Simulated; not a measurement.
Program: an electronic-structure code.

Input file:

```yaml
crystal:
  periodic: [false, false, false]
  atoms:
    - { symbol: B, position_ang: [0.044473, -0.732804, -0.104941] }
    - { symbol: O, position_ang: [0.16712, -0.336885, 1.200818] }
    - { symbol: H, position_ang: [-0.673669, -0.105702, 1.633375] }
    - { symbol: Cl, position_ang: [1.54235, -1.191234, -0.937553] }
    - { symbol: O, position_ang: [-1.112102, -0.816504, -0.827731] }
    - { symbol: H, position_ang: [-1.912028, -0.555551, -0.339116] }
    - { symbol: H, position_ang: [0.021282, 2.920335, 1.482152] }
    - { symbol: H, position_ang: [0.248474, 2.189645, 1.407097] }
basis:
  gaussian: { orbitals: def2-SVP }
hamiltonian:
  xc: pbe
  dispersion: d4
neb:
  order_check: false
  images: 7
  f_tol: 0.03
  max_iterations: 8
  final_atoms:
    - { symbol: H, position_ang: [0.39696599, 0.99860783, 2.06879176] }
    - { symbol: H, position_ang: [0.06880306, 1.58346885, -0.18169511] }
    - { symbol: H, position_ang: [-1.33668206, -1.04481326, -0.64000013] }
    - { symbol: O, position_ang: [-1.35214936, -0.11403508, -0.34898707] }
    - { symbol: Cl, position_ang: [1.31052657, -0.61369208, -0.84487881] }
    - { symbol: H, position_ang: [-0.83119487, 0.07495737, 1.91203722] }
    - { symbol: O, position_ang: [0.13308295, 0.11552619, 1.74072604] }
    - { symbol: B, position_ang: [-0.06345227, 0.37128018, -0.19189291] }
  initial_path: idpp
```

Command:

```bash
$ dft run input.yaml --threads 1 --pin off --max-ram 2048MiB --backend cpu --events-out ev --progress --plain --runs-dir out
```

Task: Does this input run?

Result: The program refused the input.

```
Error: 6 input errors — fix all and re-run
  1. invalid value for `neb.final_atoms`: atom 0 is H but atom 0 of crystal.atoms is B — the final endpoint must list the same atoms in the same order
  2. invalid value for `neb.final_atoms`: atom 1 is H but atom 1 of crystal.atoms is O — the final endpoint must list the same atoms in the same order
  3. invalid value for `neb.final_atoms`: atom 3 is O but atom 3 of crystal.atoms is Cl — the final endpoint must list the same atoms in the same order
  4. invalid value for `neb.final_atoms`: atom 4 is Cl but atom 4 of crystal.atoms is O — the final endpoint must list the same atoms in the same order
  5. invalid value for `neb.final_atoms`: atom 6 is O but atom 6 of crystal.atoms is H — the final endpoint must list the same atoms in the same order
  6. invalid value for `neb.final_atoms`: atom 7 is B but atom 7 of crystal.atoms is H — the final endpoint must list the same atoms in the same order
```

Cost: the PBE-D4/def2-SVP path search behind this (8 atoms in its input) lasted 0.02 s of wall time on one thread of Arm Neoverse V2. The host was shared with other jobs. The program was a development build.
